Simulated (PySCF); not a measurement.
**Identify the compound**

An unknown has the formula C$_{4}$H$_{11}$NOSi. Its calculated NMR data are:

1H NMR (400 MHz, computed): δ 8.67 (t, 1H), 5.12 (s, 2H), 2.35 (m, 2H), 1.71 (m, 2H), 1.61 (br s, 1H), 0.95 (t, 3H).

13C{1H} NMR (computed): δ 182.5 (CH), 49.0 (CH2), 22.4 (CH2), 15.9 (CH3).

How the numbers were obtained: shielding tensors at PBE0/pcSseg-1 (GIAO), structure optimised with GFN2-xTB, in PySCF 2.14.0 with density-fitted response routines (one averaged value for each set of equivalent atoms, one computed conformer, no solvent model, non-relativistic Hamiltonian).

Referencing at the same level of theory: 1H and 13C vs TMS.

Task: Which of these isomers gave the spectra?
A. C=C(C)O[SiH2]NC
B. CCC/C=N/[SiH2]O
C. C=N[SiH2]OC(C)C

Result: B. 

The formula gives 1 degree of unsaturation (no ring in the answer). 4 carbon signals for 4 carbons: no two carbons are equivalent. Carbon types of the structure: 1 × CH, 2 × CH2, 1 × CH3, leaving 3 H on heteroatoms. δC 182.5: C=N carbon. δC 49.0, 22.4: sp3 CH2; saturated and bonded to C and H only. δC 15.9: methyl carbon; aliphatic region, no heteroatom directly attached. δH 8.67: hydrogen on a C=N carbon. δH 1.61: hydrogen on an oxygen bonded to Si; exchangeable; this is the value without hydrogen bonding to other molecules.

The others: C=N[SiH2]OC(C)C would give 3 carbon signals, not 4; C=C(C)O[SiH2]NC has carbons computed at 164.3, 90.7, 28.0, 25.5, with a different DEPT pattern.

OH and NH positions are those of a molecule without intermolecular hydrogen bonds; in solution they move with solvent, concentration and temperature, and exchange usually removes their couplings. Shifts are as computed. Against solution values, carbons near 30 ppm lie about +3 ppm off and those near 130 ppm about +5 ppm. Of 1211 compounds with measured shifts, 218 miss one by over three times the rms of a fit or turn the order of signals round; such compounds aren't used in these exercises. Multiplicities follow the n + 1 count of equivalent neighbours, as no J values were calculated; m marks all less simple cases, F and P coupling included.

Cost: 3 timed runs behind this (PBE0/pcSseg-1 NMR shielding; inputs of 18 atoms) took 48 to 64 s of wall time each, on one thread of Arm Neoverse N1. The hosts were shared with other jobs.
